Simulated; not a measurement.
Input (SVWN5/def2-TZVPD):

Input:
```yaml
crystal:
  periodic: [false, false, false]
  atoms:
    - {symbol: C, position_ang: [-2.79245400, -0.29001883, -0.32287993]}
    - {symbol: C, position_ang: [-1.38119391, -0.60926901, -0.80832797]}
    - {symbol: C, position_ang: [-0.30097050, 0.03479245, 0.05717139]}
    - {symbol: C, position_ang: [1.10983467, -0.28939626, -0.43514003]}
    - {symbol: C, position_ang: [2.22176687, 0.32360315, 0.38618814]}
    - {symbol: O, position_ang: [2.13753294, 1.00869953, 1.34258357]}
    - {symbol: H, position_ang: [-2.94550082, -0.64485228, 0.69884525]}
    - {symbol: H, position_ang: [-3.54649748, -0.76046163, -0.95608220]}
    - {symbol: H, position_ang: [-2.97530945, 0.78690916, -0.32939627]}
    - {symbol: H, position_ang: [-1.23503897, -1.69427521, -0.82253240]}
    - {symbol: H, position_ang: [-1.26463979, -0.27249508, -1.84360569]}
    - {symbol: H, position_ang: [-0.40490248, -0.29977297, 1.09259949]}
    - {symbol: H, position_ang: [-0.43445283, 1.11958303, 0.07326712]}
    - {symbol: H, position_ang: [1.29679713, -1.36767200, -0.45058902]}
    - {symbol: H, position_ang: [1.26738236, 0.04517173, -1.46524450]}
basis:
  gaussian:
    orbitals: def2-TZVPD
hamiltonian:
  xc: {name: SVWN5}
magnetization: {spin_polarized: true, initial_magnetization: 1}
output: {forces: true}
```

End of the output:

```
integrals: 0.25 GiB planned
1513 factors; their error is unknown
0.22 GiB of the device are held for the grids
1.77 GiB of device memory are held for the factors and their scratch space
mean field: 2.26 GiB planned
mean field evaluation 1: about -7295.5463 eV, gradient 6.6e1 eV
mean field evaluation 2: about -7247.7186 eV, gradient 1.2e2 eV
mean field evaluation 4: about -7314.0160 eV, gradient 2.1e1 eV
mean field evaluation 8: about -7315.6401 eV, gradient 3.7e-1 eV
mean field evaluation 16: about -7315.5801 eV, gradient 8.4e-3 eV
mean field -7315.58009264 eV, -268.8426097261 hartree, gradient 5.8e-5 eV, S^2 0.751350; 0 other end points of the search recorded, 0 dependent functions left out
the calculation of the forces begins
reference -7315.58015158 eV, -268.8426118923 hartree; 24, 23 occupied and 282, 283 virtual orbitals, 1513 factors
Total energy: -7315.58015158 eV, -268.8426118923 hartree
Atom 0 at    -2.792454    -0.290019    -0.322880 Å, force     0.728109    -0.148555    -0.227962 eV/Å
Atom 1 at    -1.381194    -0.609269    -0.808328 Å, force    -0.130848     0.468929     0.656748 eV/Å
Atom 2 at    -0.300970     0.034792     0.057171 Å, force     0.146269    -0.471541    -0.660832 eV/Å
Atom 3 at     1.109835    -0.289396    -0.435140 Å, force    -0.198993     0.557420     0.781941 eV/Å
Atom 4 at     2.221767     0.323603     0.386188 Å, force    -0.376662    -0.304174    -0.412624 eV/Å
Atom 5 at     2.137533     1.008700     1.342584 Å, force    -0.074903     0.054712     0.078354 eV/Å
Atom 6 at    -2.945501    -0.644852     0.698845 Å, force    -0.029712    -0.105199     0.309145 eV/Å
Atom 7 at    -3.546497    -0.760462    -0.956082 Å, force    -0.219154    -0.137849    -0.185593 eV/Å
Atom 8 at    -2.975309     0.786909    -0.329396 Å, force    -0.038681     0.325613    -0.000249 eV/Å
Atom 9 at    -1.235039    -1.694275    -0.822532 Å, force     0.064286    -0.338628    -0.001597 eV/Å
Atom 10 at    -1.264640    -0.272495    -1.843606 Å, force     0.054981     0.108306    -0.322569 eV/Å
Atom 11 at    -0.404902    -0.299773     1.092599 Å, force    -0.037753    -0.109233     0.355381 eV/Å
Atom 12 at    -0.434453     1.119583     0.073267 Å, force    -0.047741     0.370481     0.010868 eV/Å
Atom 13 at     1.296797    -1.367672    -0.450589 Å, force     0.085178    -0.364535    -0.025762 eV/Å
Atom 14 at     1.267382     0.045172    -1.465245 Å, force     0.075626     0.094254    -0.355249 eV/Å
Dipole moment:    -0.409290    -0.259751    -0.349821 e Å
```
